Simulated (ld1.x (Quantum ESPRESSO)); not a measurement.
**Building the TM semilocal potential for Am (Z = 95) (PBE, scalar-relativistic).**

Am (Z = 95), norm-conserving Troullier–Martins (semilocal form), made with ld1.x (Quantum ESPRESSO) 7.5 (PBE, scalar-relativistic). Core [Rn] 5f6, reference 6d1 7s2 7p0. Waves: 7s (bound): rc 2.45 bohr; 7p (bound, empty): rc 4.20 bohr; 6d (bound): rc 2.35 bohr. Local part: the d channel. Core correction: Bessel-smoothed model core, default radius (core density twice the valence density).

Poles of the logarithmic derivatives, all-electron (AE) and pseudo (PS). s: poles at 0.1, 2.9 (AE) and 0.0, 0.7, 3.5 (PS) Ry. p: poles at -1.9, 0.8, 3.9 (AE) and 0.7, 2.8 (PS) Ry. d: poles at 0.0, 2.1 (AE) and 0.0, 2.1 (PS) Ry. Test radius 4.55 bohr.

* Cutoffs needed: 12 Ry and 35 Ry (the cutoffs (Ry, on a coarse ladder) from which the occupation-weighted sum of valence levels, in a spherical-Bessel basis at the reference potential, stays within 10 and 1 mRy of its value at 400 Ry)
* Ghost test: no extra level below or beside the all-electron valence levels (s, p, d tested); the semilocal form is local in each channel, so this says nothing of the separable form that plane-wave codes build from it (spherical-Bessel basis up to 400 Ry, 20 bohr box)
* Largest excitation error: -134 meV (all-electron minus pseudo) for 6d1 7s0 7p0, out of 7 test configurations

The calculation behind this needed 2.4 s of wall time on one thread (processor not recorded).
